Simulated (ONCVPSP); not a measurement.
protactinium ONCV: all-electron and pseudo phase curves

protactinium, optimised norm-conserving Vanderbilt (ONCV), made with ONCVPSP 4.0.1 (PBE, scalar-relativistic). Core [Xe] 4f14 5d10, reference 5f2 6s2 6p6 6d1 7s2. Waves: 6s+7s: rc 2.45 bohr, ncon 4, nbas 8, qcut 3.9 1/bohr, 2 projectors; 6p: rc 2.45 bohr, ncon 4, nbas 8, qcut 6.6 1/bohr, 2 projectors, debl 2.5 Ha; 6d: rc 4.00 bohr, ncon 4, nbas 9, qcut 3.5 1/bohr, 2 projectors, debl 3.6 Ha; 5f: rc 1.50 bohr, ncon 3, nbas 8, qcut 12.9 1/bohr, 2 projectors, debl 1.6 Ha. Local part: polynomial inside 1.15 bohr (lpopt 5, dvloc0 0 Ha). Core correction: Teter function, fcfact 1.75, rcfact 1.3.

The phase is arctan(r·R′/R) of the radial function R(r), unwrapped; energies in Ha, scanned from -3 to 5 Ha. A pole is an energy at which the radial function vanishes at the test radius. The pseudo phase is shifted by a multiple of π to meet the all-electron one at the reference energy, and phase errors are pseudo minus all-electron; the curves can meet again beyond the range given. Levels narrower than the energy grid can be missing from the lists of poles. Where the grid stepped over a known ghost or core level, its pole and its step of π were put in at the level’s energy.

```tsv
channel	radius (bohr)	reference energy (Ha)	poles, all-electron	poles, pseudo	unbroken range about the reference energy with phases within 0.05 rad	phase error 1 Ha above the reference energy (rad)
s	2.49	-0.15	-1.50, 2.99	-1.50, 2.69	below 3.1	-0.006
p	2.49	-0.82	-0.36, 4.31	-2.22, -0.36, 4.28	above -2.2	-0.000
d	4.06	-0.09	0.07, 1.50, 3.81	0.07, 1.54, 3.81	below 0.5	+0.018
f	1.52	-0.09	1.48	1.48	below 4.4	-0.000
```

Note: ghosts flagged at negative energy: s at -192.5 eV, p at -60.5 eV; GHOST(+) flagged for d at 92.2 eV. A true bound ghost makes a file unfit for plane-wave use.

Phases in the s channel:

| E (Ha) | all-electron | pseudo |
| --- | --- | --- |
| -2.98 | 1.300 | 1.300 |
| -2.54 | 1.221 | 1.221 |
| -2.10 | 0.899 | 0.899 |
| -1.66 | -1.391 | -1.391 |
| -1.22 | -1.706 | -1.706 |
| -0.78 | -1.841 | -1.841 |
| -0.34 | -2.019 | -2.019 |
| 0.10 | -2.462 | -2.462 |
| 0.54 | -3.632 | -3.637 |
| 0.98 | -4.278 | -4.284 |
| 1.42 | -4.487 | -4.494 |
| 1.86 | -4.586 | -4.596 |
| 2.30 | -4.647 | -4.662 |
| 2.74 | -4.691 | -4.719 |
| 3.18 | -4.728 | -4.791 |
| 3.62 | -4.765 | -5.010 |
| 4.06 | -4.806 | -7.505 |
| 4.50 | -4.861 | -7.766 |
| 4.94 | -4.956 | -7.833 |

Timing: the ONCVPSP run behind this needed 5.7 s (wall time) on one thread (processor not recorded).
